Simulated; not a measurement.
W19+, configuration [Kr] 4d8 4f9 5s2 (not the ground configuration).

Calculated with a radial shooting solver on a logarithmic mesh with Libxc functionals: Dirac Kohn-Sham, BLYP, spin-unpolarised, spherical densities, point nucleus; open shells fill j = l - 1/2 first.

Energy parts (Ry):
| part | energy |
|---|---|
| total | -32022.9097 |
| kinetic | 36134.9790 |
| electron-nucleus | -77933.5123 |
| Hartree | 10386.9451 |
| exchange-correlation | -611.3216 |

Orbitals (lengths in bohr, moments of r in powers of bohr; r(90%) holds 90 % of the orbital's charge):
orbital  occ.  eigenvalue (Ry)      <r^2>  r(90%)   <1/r>  small-component weight
1s1/2       2        -5139.836  0.0004628  0.0334   87.13                7.79e-02
2s1/2       2        -918.3145   0.007058   0.120   21.20                1.77e-02
2p1/2       2        -879.8312   0.005040   0.106   21.16                1.77e-02
2p3/2       4        -780.3462   0.006240   0.116   17.77                1.60e-02
3s1/2       2        -240.5432    0.04600   0.294   7.790                5.83e-03
3p1/2       2        -223.4459    0.04219   0.286   7.704                5.77e-03
3p3/2       4        -201.8697    0.04873   0.307   6.829                5.28e-03
3d3/2       4        -173.1577    0.03773   0.279   6.722                5.16e-03
3d5/2       6        -168.4600    0.03952   0.285   6.516                5.02e-03
4s1/2       2        -77.76201     0.2176   0.628   3.357                2.02e-03
4p1/2       2        -70.59533     0.2218   0.639   3.258                1.94e-03
4p3/2       4        -65.23673     0.2514   0.680   2.964                1.77e-03
4d3/2       4        -53.41506     0.2606   0.705   2.789                1.60e-03
4d5/2       4        -52.37206     0.2702   0.717   2.721                1.56e-03
4f5/2       6        -37.37247     0.2785   0.757   2.438                1.28e-03
4f7/2       3        -37.13888     0.2829   0.762   2.414                1.26e-03
5s1/2       2        -34.72346     0.8464    1.22   1.611                7.35e-04
5p1/2       0        -31.90845     0.9092    1.27   1.542                6.91e-04
5p3/2       0        -30.37563      1.001    1.33   1.445                6.47e-04
6s1/2       0        -20.14244      2.420    2.02  0.9448                3.70e-04

The highest occupied level is 5s1/2 at -472.44 eV. Summed over all electrons, <r^2> = 9.029 bohr^2, which gives a Langevin (diamagnetic) susceptibility term of -7.15 x 10^-6 cm^3/mol. The density falls to 0.001 e/bohr^3 at r = 1.76 bohr.

Time and hardware: the run behind this needed 0.19 s of wall time on one thread (processor not recorded).
